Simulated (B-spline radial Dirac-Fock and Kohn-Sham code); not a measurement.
**Form factor and incoherent scattering function of Np⁵¹⁺**

System: the Np⁵¹⁺ ion in the configuration [Kr] 4d6.

Input of the calculation (task.json; shells as n, l, electrons):

```json
{"items": [{
  "Z": 93,
  "q": 51,
  "cfg": [[1, 0, 2], [2, 0, 2], [2, 1, 6], [3, 0, 2], [3, 1, 6], [3, 2, 10], [4, 0, 2], [4, 1, 6], [4, 2, 6]],
  "A": 237,
  "rrms": 5.7436,
  "do": ["scatter"],
  "s": [0.0, 0.05, 0.1, 0.15, 0.2, 0.25, 0.3, 0.35, 0.4, 0.45, 0.5, 0.6, 0.7, 0.8, 0.9, 1.0, 1.1, 1.2, 1.4, 1.6, 1.8, 2.0, 2.5, 3.0, 3.5, 4.0, 5.0, 6.0],
  "pz": [0, 0.1, 0.14, 0.21, 0.29, 0.42, 0.61, 0.87, 1.2, 1.8, 2.6, 3.7, 5.2, 7.5, 11.0, 15.0, 22.0, 32.0, 46.0, 65.0, 94.0],
  "hv_scatter": [1000, 5000, 8047.8, 17479.3, 20000, 100000, 200000, 1000000]
}]}
```

Command: `python xray_run.py task.json out`

Model: configuration-average Dirac-Fock orbitals. Program: an atomic code on a B-spline grid. f₀ is the Fourier transform of the spherical electron density, S the Waller-Hartree incoherent function, and s = sin θ/λ.

| s (Å⁻¹) | f₀ | S |
| --- | --- | --- |
| 0 | 42.000 | 0.000 |
| 0.05 | 41.965 | 0.030 |
| 0.1 | 41.859 | 0.121 |
| 0.15 | 41.685 | 0.271 |
| 0.2 | 41.443 | 0.477 |
| 0.25 | 41.134 | 0.739 |
| 0.3 | 40.763 | 1.051 |
| 0.35 | 40.331 | 1.411 |
| 0.4 | 39.842 | 1.814 |
| 0.45 | 39.300 | 2.255 |
| 0.5 | 38.709 | 2.731 |
| 0.6 | 37.398 | 3.764 |
| 0.7 | 35.947 | 4.876 |
| 0.8 | 34.394 | 6.032 |
| 0.9 | 32.780 | 7.204 |
| 1 | 31.140 | 8.369 |
| 1.1 | 29.509 | 9.511 |
| 1.2 | 27.915 | 10.621 |
| 1.4 | 24.933 | 12.727 |
| 1.6 | 22.319 | 14.679 |
| 1.8 | 20.118 | 16.484 |
| 2 | 18.306 | 18.148 |
| 2.5 | 15.050 | 21.690 |
| 3 | 12.738 | 24.435 |
| 3.5 | 10.754 | 26.625 |
| 4 | 9.003 | 28.466 |
| 5 | 6.495 | 31.433 |
| 6 | 5.218 | 33.665 |

f₀ starts at the number of electrons, 42, and has fallen to half at s ≈ 1.72 Å⁻¹. The sum of ⟨r²⟩ over the electrons is 1.912 bohr².
